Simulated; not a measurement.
An input meant for SiMe(OiPr)3 (C10H24O3Si) (charge 0, singlet; atoms displaced at random, 0.15 Å in each coordinate; with a point charge).

```yaml
crystal:
  periodic: [false, false, false]
  atoms:
    - {symbol: Si, position_ang: [0.008140, -0.053647, 0.196704]}
    - {symbol: C, position_ang: [0.168935, -0.334055, 1.615074]}
    - {symbol: H, position_ang: [-0.222270, -0.333133, 1.933774]}
    - {symbol: H, position_ang: [0.679821, 0.222161, 1.852058]}
    - {symbol: H, position_ang: [0.726240, -0.738619, 1.731235]}
    - {symbol: O, position_ang: [1.126729, 0.041728, -0.292837]}
    - {symbol: C, position_ang: [1.405396, -0.883891, -0.468515]}
    - {symbol: C, position_ang: [2.664234, -0.815208, -0.416847]}
    - {symbol: C, position_ang: [1.233495, -1.230043, -1.289946]}
    - {symbol: H, position_ang: [1.326065, -1.086096, 0.025113]}
    - {symbol: H, position_ang: [2.692617, -0.177524, -0.842260]}
    - {symbol: H, position_ang: [2.667776, -1.049887, -0.499580]}
    - {symbol: H, position_ang: [2.799873, -0.251067, 0.343329]}
    - {symbol: H, position_ang: [0.445421, -1.875012, -1.316280]}
    - {symbol: H, position_ang: [1.042202, -1.026824, -1.633852]}
    - {symbol: H, position_ang: [1.332313, -1.695727, -1.299637]}
    - {symbol: O, position_ang: [-0.336017, 1.035712, -0.006537]}
    - {symbol: C, position_ang: [-0.108725, 1.611843, 0.244509]}
    - {symbol: C, position_ang: [-0.718724, 2.258314, 0.579988]}
    - {symbol: C, position_ang: [0.393233, 2.281282, -0.423824]}
    - {symbol: H, position_ang: [0.469890, 1.459775, 1.012958]}
    - {symbol: H, position_ang: [-1.104557, 2.336261, 0.107410]}
    - {symbol: H, position_ang: [-0.242328, 2.920151, 0.495318]}
    - {symbol: H, position_ang: [-1.150051, 2.112420, 1.307388]}
    - {symbol: H, position_ang: [0.935424, 1.368700, -0.734909]}
    - {symbol: H, position_ang: [0.299357, 1.887137, -1.003656]}
    - {symbol: H, position_ang: [0.865822, 2.677899, -0.313516]}
    - {symbol: O, position_ang: [-0.496136, -0.688971, 0.003049]}
    - {symbol: C, position_ang: [-1.700018, -0.935397, -0.034417]}
    - {symbol: C, position_ang: [-2.009835, -1.801268, 0.107443]}
    - {symbol: C, position_ang: [-1.918997, -0.175613, -0.310255]}
    - {symbol: H, position_ang: [-1.558488, -0.743331, 0.949330]}
    - {symbol: H, position_ang: [-1.669610, -2.015229, -0.739499]}
    - {symbol: H, position_ang: [-2.190608, -2.203280, 0.194982]}
    - {symbol: H, position_ang: [-1.402454, -2.352305, 0.484597]}
    - {symbol: H, position_ang: [-1.830743, 0.398651, -0.400284]}
    - {symbol: H, position_ang: [-2.127628, -0.469990, -0.928113]}
    - {symbol: H, position_ang: [-2.496942, -0.423726, -0.057202]}
basis:
  gaussian: {orbitals: 6-31G, point_charges: [{charge: 2.00, position_ang: [7.298, 0.844, 0.487]}]}
hamiltonian: {xc: {name: r2SCAN0}, dispersion: d3bjatm}
accuracy: high
scf: {omitted_lower_state_checks: [starts]}
output: {forces: true}
```

```sh
$ dft run in.yaml --threads 2 --pin off --events-out ev --progress --plain --max-ram 32768MiB --backend cuda --devices 0, --max-vram 18GiB
```

Shortened log:

```
Functional definition: r2SCAN0
4611 factors; integrals over basis functions are off by at most 7.1e-9 eV
mean field evaluation 1: about -24008.2291 eV, gradient 2.0e2 eV
mean field evaluation 2: about -23914.1097 eV, gradient 2.9e2 eV
mean field evaluation 4: about -24096.3611 eV, gradient 1.5e1 eV
mean field evaluation 8: about -24096.8495 eV, gradient 4.3e-1 eV
mean field evaluation 16: about -24099.3015 eV, gradient 1.5e-3 eV
mean field -24099.30146417 eV, -885.6329937151 hartree, gradient 3.8e-8 eV, S^2 0.000000; 0 other end points of the search recorded, 0 dependent functions left out
reference -24099.30146480 eV, -885.6329937383 hartree; 61, 61 occupied and 117, 117 virtual orbitals, 4611 factors
Total energy: -24099.91532752 eV, -885.6555527770 hartree
Atom 0 at     0.008140    -0.053647     0.196704 Å, force   193.759992   215.865124   103.178222 eV/Å
Atom 1 at     0.168935    -0.334055     1.615074 Å, force    82.193331    11.536644   -89.572474 eV/Å
Atom 2 at    -0.222270    -0.333133     1.933774 Å, force  -123.596441    -1.426834    99.834668 eV/Å
Atom 3 at     0.679821     0.222161     1.852058 Å, force    13.805994    19.172976     9.146726 eV/Å
Atom 4 at     0.726240    -0.738619     1.731235 Å, force    34.691786   -30.865559     7.389033 eV/Å
Atom 5 at     1.126729     0.041728    -0.292837 Å, force    21.737557    65.204511    -6.867093 eV/Å
Atom 6 at     1.405396    -0.883891    -0.468515 Å, force    54.557532    36.116331   -32.958866 eV/Å
Atom 7 at     2.664234    -0.815208    -0.416847 Å, force    -7.497939   897.842549   335.606057 eV/Å
Atom 8 at     1.233495    -1.230043    -1.289946 Å, force    26.180948    19.907594    93.387125 eV/Å
Atom 9 at     1.326065    -1.086096     0.025113 Å, force   -17.727155   -57.235589   113.327445 eV/Å
Atom 10 at     2.692617    -0.177524    -0.842260 Å, force     3.982704    21.586464   -17.573268 eV/Å
Atom 11 at     2.667776    -1.049887    -0.499580 Å, force    26.865876  -920.670057  -321.084276 eV/Å
Atom 12 at     2.799873    -0.251067     0.343329 Å, force     2.588661     0.126868     5.118234 eV/Å
Atom 13 at     0.445421    -1.875012    -1.316280 Å, force    -5.884221    -1.092925    -0.175435 eV/Å
Atom 14 at     1.042202    -1.026824    -1.633852 Å, force   -94.860229   111.490627  -184.308960 eV/Å
Atom 15 at     1.332313    -1.695727    -1.299637 Å, force    49.596785  -182.814893    -9.388620 eV/Å
Atom 16 at    -0.336017     1.035712    -0.006537 Å, force  -150.527432  -298.882532  -153.939216 eV/Å
Atom 17 at    -0.108725     1.611843     0.244509 Å, force   151.833629   266.214233   135.068829 eV/Å
Atom 18 at    -0.718724     2.258314     0.579988 Å, force   -12.705488    47.444799    86.168295 eV/Å
Atom 19 at     0.393233     2.281282    -0.423824 Å, force   -11.699460    -1.176775   -14.056201 eV/Å
Atom 20 at     0.469890     1.459775     1.012958 Å, force     9.858212     2.749589     9.685861 eV/Å
Atom 21 at    -1.104557     2.336261     0.107410 Å, force   -53.724681    12.162991   -58.342130 eV/Å
Atom 22 at    -0.242328     2.920151     0.495318 Å, force     5.814897    21.214458     5.359034 eV/Å
Atom 23 at    -1.150051     2.112420     1.307388 Å, force    -8.483365    -2.627253    13.736923 eV/Å
Atom 24 at     0.935424     1.368700    -0.734909 Å, force     7.803898     1.287686    -3.057990 eV/Å
Atom 25 at     0.299357     1.887137    -1.003656 Å, force    -8.927483   -16.467970   -41.829779 eV/Å
Atom 26 at     0.865822     2.677899    -0.313516 Å, force    54.520767    49.257191    12.387893 eV/Å
Atom 27 at    -0.496136    -0.688971     0.003049 Å, force  -203.645603  -280.644984   -94.579214 eV/Å
Atom 28 at    -1.700018    -0.935397    -0.034417 Å, force    70.700434   -52.478640    53.952265 eV/Å
Atom 29 at    -2.009835    -1.801268     0.107443 Å, force    64.730207   111.240376   -36.086639 eV/Å
Atom 30 at    -1.918997    -0.175613    -0.310255 Å, force   -29.031903    68.320033   -33.173945 eV/Å
Atom 31 at    -1.558488    -0.743331     0.949330 Å, force    -2.412119     1.280162    10.780819 eV/Å
Atom 32 at    -1.669610    -2.015229    -0.739499 Å, force     0.857973    -6.115093   -10.921959 eV/Å
Atom 33 at    -2.190608    -2.203280     0.194982 Å, force  -103.082978  -196.119735    44.214602 eV/Å
Atom 34 at    -1.402454    -2.352305     0.484597 Å, force     9.474909    -5.869727     6.346190 eV/Å
Atom 35 at    -1.830743     0.398651    -0.400284 Å, force    14.843361    88.933603   -11.440471 eV/Å
Atom 36 at    -2.127628    -0.469990    -0.928113 Å, force   -12.894923    -9.732850   -43.197228 eV/Å
Atom 37 at    -2.496942    -0.423726    -0.057202 Å, force   -53.532024    -4.681233    17.903457 eV/Å
Dipole moment:    -0.889595    -0.906700    -0.142394 e Å
Checks for a lower state left out: starts
```

In this input the geometry is squeezed to about two thirds of its size. The calculation finished and met its thresholds. The result belongs to that input, not to the species as meant.

The calculation behind this (38 atoms in its input) took 19 s of wall time on one NVIDIA H100 GPU, with 2 threads of AMD EPYC 7R13. The host and GPU were shared with other jobs. The program was a development build.
